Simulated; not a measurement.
C2H8BFSi can be A, `B[SiH](F)CC`, or B, `B[SiH](C)CF`.

Calculated with an electronic-structure code (gas phase, PBE0-D4/def2-TZVP geometries, no zero-point term in ΔE). CBS: MP2 limit from def2 TZ/QZ plus the TZ coupled-cluster correction, frozen cores. Functionals use def2-TZVPP. B3LYP here is the variant with VWN-RPA as its local correlation; programs differ in this. Each species was taken in one conformer, which may not be the lowest.

(1) Which isomer does CCSD(T)/CBS put lower? Give the gap. (Best estimate.)

(2) Give E(B) − E(A) in kcal/mol with B3LYP, B2PLYP, ωB97M-V, CCSD(T)/def2-TZVPP, PBE-D4, CCSD/def2-TZVPP, MP2/def2-TZVPP. (Estimate.)

Largest T1 diagnostic: 0.011.

## Answers

(1) Computed: A, by 47.3 kcal/mol.

(2) The program gave: B3LYP 45.0, B2PLYP 46.5, ωB97M-V 45.4, CCSD(T)/def2-TZVPP 46.6, PBE-D4 42.7, CCSD/def2-TZVPP 47.0, MP2/def2-TZVPP 48.9. None reverses the order clearly.

From PBE to PBE0 (25 % exact exchange), in def2-TZVPP and without D4, E(B) − E(A) moves by +1.7 kcal/mol.

Wall-clock times of runs on species here (13 atoms): PBE-D4/def2-TZVPP single point (2 runs), 2.5 to 3.1 s each; PBE0-D4/def2-TZVP vibrational analysis, 3.7 min. They ran on 4 threads of Arm Neoverse V1 or Arm Neoverse V2 (where recorded). Some hosts were shared with other jobs. The program was a development build.
